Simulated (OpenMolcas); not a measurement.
**Rn III: effect of the basis set**

```json
{
 "Program": "OpenMolcas 26.06",
 "Method": "CASSCF",
 "Active space": "4 electrons in 3 orbitals (6p)",
 "State averaging": "2S+1 = 3 even, 3 roots; 2S+1 = 1 even, 6 roots",
 "Spin-orbit coupling": "RASSI with atomic mean-field integrals over the reference wave functions, term energies averaged over their components"
}
```

A. ANO-R1 [7s6p4d2f], X2C, finite nucleus; cost of the order of 5 core-seconds
B. ANO-RCC-VDZP [7s6p4d2f1g], DKH2, point nucleus; cost about 1.8 core-seconds
C. ANO-R2 [8s7p5d3f1g], X2C, finite nucleus; cost of the order of 4 core-seconds
D. ANO-RCC-VTZP [8s7p5d3f2g], DKH2, point nucleus; cost of the order of 6 core-seconds
E. ANO-RCC-VQZP [9s8p6d4f3g], DKH2, point nucleus; cost about 10 core-seconds
F. ANO-R3 [9s8p6d3f3g2h], X2C, finite nucleus; cost of the order of 6 core-seconds

Energies in cm⁻¹ above 6s² 6p⁴ ³P₂.

| Level | A | B | C | D | E | F |
| --- | --- | --- | --- | --- | --- | --- |
| 6s² 6p⁴ ³P₂ | 0.0 | 0.0 | 0.0 | 0.0 | 0.0 | 0.0 |
| 6s² 6p⁴ ³P₀ [55 %] | 12697 | 12616 | 12682 | 12677 | 12757 | 12736 |
| 6s² 6p⁴ ³P₁ | 28845 | 29422 | 26630 | 26724 | 27328 | 27049 |
| 6s² 6p⁴ ¹D₂ | 37065 | 37521 | 35215 | 35300 | 35898 | 35627 |
| 6s² 6p⁴ ¹S₀ [55 %] | 72991 | 73882 | 69344 | 69506 | 70677 | 70150 |

Among A to F the level of the table that moves most is 6s² 6p⁴ ¹S₀ [55 %], by 4500 cm-1 (lowest in C, highest in B).

Spin-orbit splittings of 6p shells tend to come out small when the coupling is added on scalar orbitals. With the s shell closed, the reference lacks s² → p² mixing. Levels of configurations outside the active space are missing.

A share in square brackets marks a mixed level and gives the weight of the term that names it, the lowest over the columns.
